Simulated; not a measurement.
A structure drawn as `[CH3][In-]([Cl])([Cl])[AsH3+]`, with this starting geometry:

Cartesian coordinates in Å:
```
C 0.374 -1.919 -0.333
In 0.713 0.204 -0.564
Cl 2.902 0.669 0.185
Cl 0.524 0.906 -2.808
As -1.037 1.562 0.870
H 0.080 -2.362 -1.360
H -0.546 -2.073 0.328
H 1.205 -2.402 0.083
H -2.034 0.539 1.635
H -0.305 2.391 1.988
H -1.877 2.486 -0.025
```

The species carries charge 0 and has multiplicity 1. In: def2 effective core potential.

Relax it with the program at PBE-D4/def2-SVP and then PBE0-D4/def2-TZVP. Is the drawn bonding still there?

Yes, every drawn bond is still there and no new one forms.

Give the relaxed structure. (Estimate.)

The calculation gave: 
Z-matrix (Å, degrees):
```
C
In 1 2.135
H 1 1.089 2 109.2
H 1 1.089 2 109.2 3 -120.3
H 1 1.090 2 109.8 3 119.9
Cl 2 2.355 1 122.0 3 -15.9
Cl 2 2.355 1 122.0 3 136.6
As 2 2.881 1 108.9 3 -119.8
H 8 1.511 2 126.6 1 2.7
H 8 1.506 2 116.3 1 -120.5
H 8 1.506 2 115.7 1 125.2
```
The lowest mode is -66 cm⁻¹.

Atoms count as bonded under 1.1 times the sum of their covalent radii (H–H under 0.85 Å, pairs among N, O and F under 1.55 Å), and a drawn bond as lost past 1.3 times.

Wall times of runs on this molecule (11 atoms): PBE0-D4/def2-SVP single point, 6.5 s on 2 threads; PBE0-D4/def2-TZVP relaxation, 30 s on one NVIDIA H100 GPU, with 2 threads; PBE0-D4/def2-TZVP vibrational analysis, 3.2 min on one NVIDIA H100 GPU, with 2 threads. The processor wasn't recorded. Some GPUs were shared with other jobs. The program was a development build.
